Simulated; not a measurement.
Reactions of `B[SiH](N)P`.

Isolated molecules relaxed with PBE0-D4/def2-TZVP; ΔE leaves out vibrations. CCSD(T)/CBS adds triple-zeta CCSD(T) − MP2 to the extrapolated MP2 energy (def2 sets, frozen cores). This one scheme is used for every species. Functionals use def2-TZVPP. def2 core potentials past Kr. For Sn outer-core shells are correlated without core-valence functions, which leaves a few kJ/mol of doubt a bond. Scalar relativity is left out up to krypton. One conformer a species, not always the lowest. Close contacts that the SMILES don't draw, and that count in the energies: Cl···B 2.18 Å in `B[SiH](N)Cl`; N···B 1.76 Å in `B/C=[N]\[AlH][SiH3]`.

```tsv
reaction	ωB97M-V (eV)	CCSD/CBS(def2) (eV)	r2SCAN-D4 (eV)	PBE0-D4 (eV)	CCSD(T)/CBS(def2) (eV)
`B[SiH](N)P` + `[SH][SnH2][Cl]` → `[PH2][SnH2][SH]` + `B[SiH](N)Cl`	-0.25	-0.23	-0.16	-0.17	-0.21
`B[SiH](N)P` + `C1N[SiH2]1` → `BN1C[SiH2]1` + `N[SiH2]P`	-1.60	-1.68	-1.44	-1.42	-1.58
`B[SiH](N)P` + `C=C=C=CF` → `BC=C=C=C` + `N[SiH](F)P`	-3.00	-3.20	-2.82	-2.74	-3.09
`B[SiH](N)P` + `N[SiH](F)Cl` → `B[SiH](N)Cl` + `N[SiH](F)P`	0.07	0.09	0.14	0.12	0.11
`B[SiH](N)P` + `C=[N][AlH][SiH3]` → `B/C=[N]\[AlH][SiH3]` + `N[SiH2]P`	-0.48	-0.47	-0.38	-0.37	-0.47
`B[SiH](N)P` + `N[SiH3]` → `N[SiH2]P` + `B[SiH2]N`	0.19	0.06	0.32	0.30	0.16
`B[SiH](N)P` + `[NH2][ZnH]` → `P[NH][ZnH]` + `B[SiH2]N`	0.52	0.39	0.73	0.72	0.52
`B[SiH](N)P` + `OB1CO1` → `BOB1CO1` + `N[SiH2]P`	-1.31	-1.43	-1.12	-1.07	-1.32
`B[SiH](N)P` + `C1[SiH2]S1` → `B[SiH2]N` + `P[SiH]1CS1`	0.13	0.00	0.24	0.22	0.09
`B[SiH](N)P` + `O[SiH2][SiH3]` → `O[SiH2][SiH2]P` + `B[SiH2]N`	0.13	-0.01	0.26	0.24	0.09
```

Largest T1 diagnostic: 0.016, for `B/C=[N]\[AlH][SiH3]`.

Wall times of runs on species here (5 to 12 atoms): PBE0-D4/def2-TZVPP single point (23 runs), 0.6 to 7 s each; B97M-V/def2-TZVPP single point (21 runs), 2 to 20 s each; PBE0-D4/def2-TZVP relaxation (23 runs), 4 s to 3.9 min each; PBE0-D4/def2-TZVP vibrational analysis (21 runs), 15 s to 3.6 min each. They ran on 2 to 4 threads of various AMD EPYC, Arm Neoverse and Intel Xeon processors (where recorded). Some hosts were shared with other jobs. The program was a development build.
